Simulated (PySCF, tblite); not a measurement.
Isomers of C5H3FN2O. Level: GFN2-xTB in tblite, geometry and Hessian alike; calculated harmonic values, unscaled, isolated species. Errors from tens to a few hundred cm⁻¹ against measured bands are possible. One conformer each.

Electronic energies: PBE0/pcSseg-1 single points on the GFN2-xTB geometries (PySCF, gas phase).

```json
{"SMILES": "O=Cc1cc(F)cnn1", "electronic energy, lowest = 0 (kJ/mol)": "51.7"}
{"SMILES": "CO/C(C#N)=C(/F)C#N", "electronic energy, lowest = 0 (kJ/mol)": "162.9"}
{"SMILES": "O=Cc1ccnnc1F", "electronic energy, lowest = 0 (kJ/mol)": "46.0"}
{"SMILES": "Cc1nc(C#N)c(F)o1", "electronic energy, lowest = 0 (kJ/mol)": "0.0"}
```

**Question.** How do GFN2-xTB zero-point energies change the relative energies?

**Answer.** 
| SMILES | ZPE (kJ/mol) | of it from modes above 1550 cm⁻¹ | electronic (kJ/mol) | with ZPE, lowest = 0 (kJ/mol) | lowest mode (cm⁻¹) | rings |
| --- | --- | --- | --- | --- | --- | --- |
| Cc1nc(C#N)c(F)o1 | 196.3 | 88.0 | 0.0 | 0.0 | 74 | 1 |
| O=Cc1ccnnc1F | 193.9 | 64.4 | 46.0 | 43.6 | 81 | 1 |
| O=Cc1cc(F)cnn1 | 193.4 | 64.6 | 51.7 | 48.8 | 92 | 1 |
| CO/C(C#N)=C(/F)C#N | 188.7 | 91.4 | 162.9 | 155.3 | 81 | 0 |

The zero-point energies span 7.6 kJ/mol, from `CO/C(C#N)=C(/F)C#N` to `Cc1nc(C#N)c(F)o1`. The order is unchanged.

**Question.** And how do the electronic energies of GFN2-xTB itself compare?

**Answer.** `Cc1nc(C#N)c(F)o1` 0.0; `O=Cc1ccnnc1F` 74.4; `O=Cc1cc(F)cnn1` 77.8; `CO/C(C#N)=C(/F)C#N` 220.7 kJ/mol, lowest = 0. Against the energies above, taken from the same isomer `Cc1nc(C#N)c(F)o1`, the largest difference is 57.8 kJ/mol.

**Question.** What do entropy and thermal enthalpy add at 298.15 K and 1 bar (rigid rotor, harmonic oscillator, one conformer each)?

**Answer.** 
```tsv
SMILES	point group	symmetry number	S (J/(mol K))	H − H(0) (kJ/mol)	ZPE + H − H(0) − TS (kJ/mol)
Cc1nc(C#N)c(F)o1	Cs	1	372.4	23.54	108.8
O=Cc1ccnnc1F	Cs	1	360.9	22.02	108.3
O=Cc1cc(F)cnn1	Cs	1	359.6	21.96	108.1
CO/C(C#N)=C(/F)C#N	Cs	1	400.3	27.22	96.6
```

Wall times with 12 atoms in the input: PBE0/pcSseg-1 NMR shielding in PySCF (4 runs), 26 to 51 s each. They ran on one thread of various Arm Neoverse and Intel Xeon processors. Each time covers all that its run computed. The hosts were shared with other jobs, which can slow a run.
